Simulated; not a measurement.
Reactions of `[SiH3][SnH3]`.

Gas-phase electronic energies from the program, PBE0-D4/def2-TZVP geometries. CBS: MP2 limit from def2 TZ/QZ plus the TZ coupled-cluster correction, frozen cores. This one scheme is used for every species. def2 core potentials past Kr. For Sn outer-core shells are correlated without core-valence functions, which leaves a few kJ/mol of doubt a bond. Each species was taken in one conformer, which may not be the lowest.

**Question.** Order these by ΔE at CCSD(T)/CBS, lowest first. (Estimate.)
A. `[SiH3][SnH3]` + `C[O][AlH][SH]` → `C[O][AlH][S][SiH3]` + `[SnH4]`
B. `[SiH3][SnH3]` + `F[SiH2]B[SiH3]` → `F[SiH2][BH][SnH3]` + `[SiH3][SiH3]`
C. `[SiH3][SnH3]` + `CC(=O)C(F)F` → `O=C([SiH3])C(F)F` + `[CH3][SnH3]`
D. `[SiH3][SnH3]` + `OC(F)CF` → `OC(F)([SiH3])CF` + `[SnH4]`
E. `[SiH3][SnH3]` + `C=N` → `C=[N][SnH3]` + SiH₄
F. `[SiH3][SnH3]` + `C[O][SnH]([OH])[Cl]` → `C[O][SnH]([Cl])[O][SiH3]` + `[SnH4]`
G. `[SiH3][SnH3]` + `NC(F)(F)N[SiH3]` → `N[SiH2][SnH3]` + `FC(F)N[SiH3]`

**Answer.** F (-75.4 kJ/mol), G (-47.5 kJ/mol), A (-29.2 kJ/mol), B (+12.4 kJ/mol), E (+36.5 kJ/mol), C (+52.8 kJ/mol), D (+60.9 kJ/mol).

Largest T1 diagnostic: 0.014, for `O=C([SiH3])C(F)F`.

Wall-clock times of runs on species here: PBE0-D4/def2-TZVP vibrational analysis (13 runs), 9 s to 3.2 min each. They ran on 2 to 4 threads of various AMD EPYC, Arm Neoverse and Intel Xeon processors (where recorded). Some shared hosts; development build.
